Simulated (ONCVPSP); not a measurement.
## Transferability test, ONCV potential for Cu (Z = 29)

* Element: Cu
* Generator: ONCVPSP 4.0.1
* Type: optimised norm-conserving Vanderbilt (ONCV)
* Functional: PBEsol
* Relativity: scalar-relativistic
* Frozen core: [Ne]
* Valence charge: 19
* Reference configuration: 3s2 3p6 3d10 4s0.5 4p0.5
* Partial waves: 3s+4s: rc 1.00 bohr, ncon 4, nbas 7, qcut 10.4 1/bohr, 2 projectors; 3p+4p: rc 1.40 bohr, ncon 4, nbas 8, qcut 10.1 1/bohr, 2 projectors; 3d: rc 1.50 bohr, ncon 4, nbas 9, qcut 11.4 1/bohr, 2 projectors, debl 3 Ha; f scattering state at 0.36 Ha: rc 1.30 bohr, ncon 4, nbas 8, qcut 8.2 1/bohr, 2 projectors, debl 1.7 Ha
* Local potential: polynomial inside 0.75 bohr (lpopt 5, dvloc0 2 Ha)
* Core correction: Teter function, fcfact 5.25, rcfact 1.2

Energies are relative to the spin-unpolarised reference configuration 3s2 3p6 3d10 4s0.5 4p0.5; without spin polarisation the order of configurations can differ from experiment. Not all tests gave a result: 1 of 4 tests not solved or not reliable.

```tsv
valence configuration	charge	ΔE all-electron (eV)	error AE − PS (meV)
3s2 3p6 3d10 4s1 4p0	0	-2.036	-0.1
3s2 3p6 3d10 4s0 4p0	+1	6.069	+3.1
3s2 3p5 3d10 4s1 4p0	+1	77.365	-135
```

Time and hardware: the ONCVPSP run behind this took 5.2 s on one thread (processor not recorded).
